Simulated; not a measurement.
The numbers below are computed, except where a source is named.
Q: Lr0.5+, configuration [Ar] 3d10 4s1.5 4p6 4d10 4f14 5s2 5p6 5d10 5f14 6s2 6p6 7s2 7p1 (fractional occupations, a model configuration). Level of theory: Dirac Kohn-Sham, PBE, spin-unpolarised, spherical densities, finite nucleus; open shells fill j = l - 1/2 first; Fermi nuclear charge, rms radius 5.95 fm (estimated from 0.836 A^(1/3) + 0.57 fm) (a radial shooting solver on a logarithmic mesh with Libxc functionals). Some entries of the table are withheld. Estimate them.

orbital  occ.  eigenvalue (hartree)  <r^2> (bohr^2)
1s1/2       2             -5633.265       0.0001871
2s1/2       2             -1101.384        0.002699
2p1/2       2             -1068.435        0.001800
2p3/2       4             -817.3875        0.002952
3s1/2       2             -288.3199         0.01759
3p1/2       2             -272.7348         0.01556
3p3/2       4             -213.1949         0.02155
3d3/2       4             -188.7211         0.01593
3d5/2       6             -177.5583         0.01749
4s1/2     1.5             -78.61000         0.07964
4p1/2       2             -71.24130         0.07813
4p3/2       4             -54.80810          0.1031
4d3/2       4             -43.22381             (1)
4d5/2       6             -40.35381             (2)
4f5/2       6             -25.10462         0.09483
4f7/2       8             -24.29099         0.09819
5s1/2       2             -18.66254          0.3193
5p1/2       2             -15.53926             (3)
5p3/2       4             -11.14327             (4)
5d3/2       4                   (5)          0.5287
5d5/2       6                   (6)          0.5722
6s1/2       2              -2.88893           1.521
6p1/2       2              -1.92540           1.861
6p3/2       4              -1.22363           2.737
5f5/2       6              -0.82562           1.084
5f7/2       8              -0.72270           1.162
7s1/2       2              -0.35388           11.24
7p1/2       1              -0.19568           17.78
7p3/2       0              -0.14101           26.00

A: 
(1) 4d3/2 <r^2> (bohr^2): 0.09950
(2) 4d5/2 <r^2> (bohr^2): 0.1069
(3) 5p1/2 <r^2> (bohr^2): 0.3373
(4) 5p3/2 <r^2> (bohr^2): 0.4458
(5) 5d3/2 eigenvalue (hartree): -6.57251
(6) 5d5/2 eigenvalue (hartree): -5.92576

Time and hardware: the calculation behind this took 0.23 s (wall time) on one thread (processor not recorded).
